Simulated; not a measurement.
C2H7BS, closed shell: at the end structure of a reaction step.

Input (in.yaml):

```yaml
crystal:
  periodic: [false, false, false]
  atoms:
    - {symbol: B, position_ang: [0.056837, 0.154608, -0.135706]}
    - {symbol: S, position_ang: [0.745048, -1.558864, 0.578252]}
    - {symbol: C, position_ang: [1.095420, 1.123332, -0.216516]}
    - {symbol: H, position_ang: [0.156239, -1.720386, 1.786253]}
    - {symbol: C, position_ang: [-1.451818, 0.018728, -0.559861]}
    - {symbol: H, position_ang: [1.891463, -1.107013, 1.112613]}
    - {symbol: H, position_ang: [0.921645, 2.084537, -0.694688]}
    - {symbol: H, position_ang: [2.110346, 1.003266, 0.151898]}
    - {symbol: H, position_ang: [-2.123815, -0.141417, 0.291142]}
    - {symbol: H, position_ang: [-1.631215, -0.800157, -1.265355]}
    - {symbol: H, position_ang: [-1.770251, 0.943166, -1.048130]}
basis:
  gaussian: {orbitals: def2-TZVPP}
hamiltonian: {xc: pbe}
correlation: {method: rpa}
```

Launched with

```bash
dft run in.yaml --threads 4 --pin off --events-out ev --progress --plain --max-ram 9574MiB
```

Output of the program:

```
Functional definition: PBE
  name "PBE"
  cite "Perdew, Burke & Ernzerhof, Phys. Rev. Lett. 77, 3865 (1996) doi:10.1103/PhysRevLett.77.3865"
  parent pbe
  parameter kappa = 0.804
  parameter beta = 0.06672455060314922
  exchange = pbe_x(kappa = kappa, mu = beta*pi^2/3)
  correlation = pbe_c(beta = beta)
1336 factors; integrals over basis functions are off by at most 1.1e-3 eV
mean field evaluation 1: about -13671.0439 eV, gradient 9.0e1 eV
mean field evaluation 2: about -13671.0324 eV, gradient 9.0e1 eV
mean field evaluation 4: about -13681.6930 eV, gradient 5.6e1 eV
mean field evaluation 8: about -13691.1795 eV, gradient 1.1e0 eV
mean field evaluation 16: about -13691.1820 eV, gradient 3.2e-4 eV
mean field evaluation 32: about -13646.7293 eV, gradient 5.1e1 eV
mean field -13691.18195463 eV, -503.1416566163 hartree, gradient 6.4e-6 eV, S^2 0.000000; 0 other end points of the search recorded, 0 dependent functions left out
8 core orbitals not correlated: weight in the atoms' cores, before any rotation towards them, 1.000 or more for the frozen orbitals, at most 0.000 for the correlated occupied ones
reference -13659.44638166 eV, -501.9753958209 hartree; 12, 12 occupied and 213, 213 virtual orbitals, 1336 factors
Total energy: -13689.95112628 eV, -503.0964245087 hartree
```

The run took about 4.1 s on 4 CPU threads of an Arm Neoverse V1 (shared host).
